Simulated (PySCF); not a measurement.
Electrostatic solvation of a mixed set.

Level: PBE0/pcSseg-1 in PySCF, non-relativistic, each on one gas-phase PBE0-D3(BJ)/def2-SVP geometry that isn't relaxed in the solvent. The solvent is an IEF-PCM continuum (van der Waals radii × 1.2). Only the electrostatic response of the medium enters.

**Question.** Order them by E(solvent) − E(gas) in dimethylsulfoxide (ε = 46.83), most negative first (kcal/mol).
A. `[SiH3:1][NH:2][CH2:3][CH:4]1[CH2:5][CH2:6]1` with Si1–N2–C3–C4 144°, N2–C3–C4–C5 -150°
B. `[BH3-][N+]#CCC#N`
C. `[BH3-:1][NH2+:2][CH2:3][C:4]([F:5])([F:6])[C:7]([F:8])([F:9])[F:10]` with B1–N2–C3–C4 180°, N2–C3–C4–F5 -58°
D. `[CH3:1][NH:2][C@@H:3]1[CH2:4][CH2:5][SiH2:6]1` with C1–N2–C3–C4 178°, N2–C3–C4–C5 -83°, C3–C4–C5–Si6 -25°, C4–C5–Si6–C3 20°, N2–C3–Si6–C5 90°

**Answer.** B (-14.9), C (-11.9), A (-2.9), D (-2.4).

```tsv
SMILES	charge	ΔE (kcal/mol)	polarisation term (kcal/mol)	HOMO shift (eV)	dipole gas (D)	dipole solvent (D)	atoms
[BH3-][N+]#CCC#N	0	-14.9	-19.1	-0.28	5.91	7.76	11
[BH3-][NH2+]CC(F)(F)C(F)(F)F	0	-11.9	-13.5	-0.28	3.56	4.18	17
[SiH3]NCC1CC1	0	-2.9	-3.1	+0.05	1.24	1.52	17
CN[C@@H]1CC[SiH2]1	0	-2.4	-2.7	+0.03	1.09	1.50	17
```

The polarisation term is half the interaction of the solute with the induced surface charges.

Time and hardware: 8 timed runs behind this (PBE0/pcSseg-1 NMR shielding; inputs of 11 to 17 atoms) needed 7.1 to 64 s of wall time each (median 39 s), on one thread of Arm Neoverse N1 or Intel Xeon at 2.5 GHz (where recorded). Some hosts were shared with other jobs, which can slow a run.
